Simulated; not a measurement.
Reaction (ligand exchange at a B–C bond): `BC1BNC1` + `SBS` → `BSBS` + `B1CCN1`

Computed with an electronic-structure code on PBE0-D4/def2-TZVP structures; ΔE is electronic, products minus reactants. CBS: MP2 limit from def2 TZ/QZ plus the TZ coupled-cluster correction, frozen cores. DFT in def2-TZVPP. One conformer a species, not always the lowest.

CCSD(T)/CBS gives -46.8 kJ/mol.

Q: Another level gave -44.1 kJ/mol. Which?
A. LDA (SPW92)/def2-TZVPP
B. BHLYP/def2-TZVPP
C. r2SCANh/def2-TZVPP
D. HF/def2-TZVPP

A: C. r2SCANh -44.1, LDA (SPW92) -37.3, HF/def2-TZVPP -53.3, BHLYP -48.7 kJ/mol.

Largest T1 diagnostic among the species: 0.015.

In def2-TZVPP, CCSD(T) changes the Hartree–Fock value by +6.8 kJ/mol (the triples alone add +0.3 kJ/mol) and MP2 changes it by +6.0 kJ/mol. Leaving LDA and LC-ωPBE aside and taking each functional with its dispersion term where it has one, the values, not all of them listed here, spread over 5.3 kJ/mol, from B2PLYP to ωB97M-V. LDA lies +7.1 kJ/mol from PBE without D4.

CCSD(T)/CBS has its own doubt, a few kJ/mol and more with outer-core shells, so smaller differences from it don't rank the levels.

Wall-clock times of runs on species here (6 to 12 atoms): PBE0-D4/def2-TZVPP single point (4 runs), 1.9 to 2.8 s each; PBE0-D4/def2-TZVP vibrational analysis (4 runs), 46 s to 2.2 min each. They ran on 2 to 4 threads of various AMD EPYC, Arm Neoverse and Intel Xeon processors (where recorded). Some hosts were shared with other jobs. The program was a development build.
